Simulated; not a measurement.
Correlation energies from several functionals, in hartree. Species: Al3+ [Ne]; Xe [Xe]; Bi [Hg] 6p3. Method: non-relativistic Kohn-Sham, LDA (Slater exchange, Perdew-Wang correlation), spin-polarised, spherical densities, point nucleus; computed with a radial shooting solver on a logarithmic mesh with Libxc functionals. Every spin shell is full or empty, so the densities are truly spherical. Functionals are evaluated on that one density, not self-consistently.

functional      Al3+       Xe       Bi
PW92        -0.84839  -5.1782  -8.6279
VWN5        -0.85277  -5.2002  -8.6632
PZ          -0.84552  -5.1789  -8.6341
Wigner      -0.53207  -2.8817  -4.4171
Chachiyo    -0.83330  -5.1109  -8.5334
PBE         -0.38221  -2.9155  -5.0904
P86         -0.43084  -3.3069  -5.7209
PW91        -0.42311  -3.1463  -5.4594
AM05        -0.76545  -4.8285  -8.1364
OP (B88)    -0.42407  -2.6667  -4.3862
TPSS        -0.38557  -2.9174  -5.0859
SCAN        -0.37215  -2.9078  -5.1244
r2SCAN      -0.37548  -2.9265  -5.1422
B95         -0.45280  -3.5537  -6.3092
Tao-Mo      -0.34601  -2.8172  -4.9753

Time and hardware: 3 timed runs behind this took 0.15 to 0.42 s of wall time each, on one thread (processor not recorded).
